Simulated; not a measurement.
N2+, 5 electrons, occupied as [He] 2s2 3d1 (not the ground configuration). Calculated with a radial shooting solver on a logarithmic mesh with Libxc functionals: scalar-relativistic Kohn-Sham, exchange-only B88, spin-polarised, spherical densities, finite nucleus; open shells are filled with parallel spins first; Fermi nuclear charge, rms radius 2.5582 fm.

Unscreened Slater integrals over Kohn-Sham orbitals (eV). They are taken over the spin-up orbitals.

\begin{tabular}{lr}
integral & value \\ \hline
F0(3d,3d) & 7.6909 \\
F2(3d,3d) & 3.9273 \\
F4(3d,3d) & 2.5303 \\
F0(3d,2s) & 9.9430 \\
G2(3d,2s) & 1.5391 \\
F0(3d,1s) & 10.160 \\
G2(3d,1s) & 0.012810 \\
F0(2s,2s) & 21.960 \\
F0(2s,1s) & 30.844 \\
G0(2s,1s) & 2.5888 \\
F0(1s,1s) & 112.07 \\
\end{tabular}

Derived for the open shells (J is the average intra-shell exchange parameter used in DFT+U). 3d: Racah B = F2/49 - 5 F4/441 = 0.05146 eV, C = 35 F4/441 = 0.2008 eV, C/B = 3.90, F4/F2 = 0.644, J = (F2 + F4)/14 = 0.4613 eV.

Cost: the run behind this took 0.14 s of wall time on one thread (processor not recorded).
